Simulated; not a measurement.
Results of a calculation; reference values are marked as such.
At3+, configuration [Hg] 6p2.

Level of theory: scalar-relativistic Kohn-Sham, B86b exchange with PBE correlation, spin-polarised, spherical densities, finite nucleus; open shells are filled with parallel spins first (spin-orbit coupling, left out, can overturn this in heavy ions); Fermi nuclear charge, rms radius 5.5391 fm (a radial shooting solver on a logarithmic mesh with Libxc functionals).

Energy parts (hartree):
part                       energy
total                 -22859.4031
kinetic                26097.3886
electron-nucleus      -57170.8742
Hartree                 8625.7228
exchange-correlation    -411.6403

Orbitals (lengths in bohr, moments of r in powers of bohr):
orbital  occ.  eigenvalue (hartree)       <r^4>
1s up       1             -3524.085   2.954e-07
1s down     1             -3524.083   2.954e-07
2s up       1             -639.8596  0.00004197
2s down     1             -639.8590  0.00004197
2p up       3             -544.5979  0.00003569
2p down     3             -544.5967  0.00003569
3s up       1             -156.9720    0.001495
3s down     1             -156.9709    0.001495
3p up       3             -129.9295    0.001698
3p down     3             -129.9283    0.001698
3d up       5             -103.5468    0.001304
3d down     5             -103.5457    0.001304
4s up       1             -37.82608     0.03183
4s down     1             -37.82426     0.03183
4p up       3             -28.96530     0.04307
4p down     3             -28.96337     0.04306
4d up       5             -19.07976     0.05652
4d down     5             -19.07759     0.05650
4f up       7              -8.26620     0.08079
4f down     7              -8.26377     0.08074
5s up       1              -7.96147      0.6887
5s down     1              -7.95610      0.6878
5p up       3              -5.40568       1.183
5p down     3              -5.40006       1.176
5d up       5              -2.56335       3.247
5d down     5              -2.55030       3.138
6s up       1              -1.76269       20.99
6s down     1              -1.70519       20.60
6p up       2              -1.21682       46.35
6p down     0              -1.15075       47.26

The highest occupied level is 6p up at -33.111 eV. Spin moment in Bohr magnetons: 2. For comparison, the ionisation energy in NIST's Atomic Spectra Database is 39.650 eV (semi-empirical). In exact Kohn-Sham theory the highest level is minus the ionisation energy, but local and semilocal functionals leave it too shallow, through self-interaction and a potential that decays too fast; potentials with the right tail come closer. The spin density at the nucleus is -16.95 e/bohr^3 (1s -1.22, 2s 0.43, 3s 0.45, 4s 0.22, 5s 0.78, 6s -17.60). The density falls to 0.001 e/bohr^3 at r = 3.75 bohr. Summed over all electrons, <r^2> = 46.59 bohr^2, which gives a Langevin (diamagnetic) susceptibility term of -36.9 x 10^-6 cm^3/mol. The electron density at the nucleus is 3.808e+06 e/bohr^3 (large components only).

The calculation behind this took 0.33 s of wall time on one thread (processor not recorded).
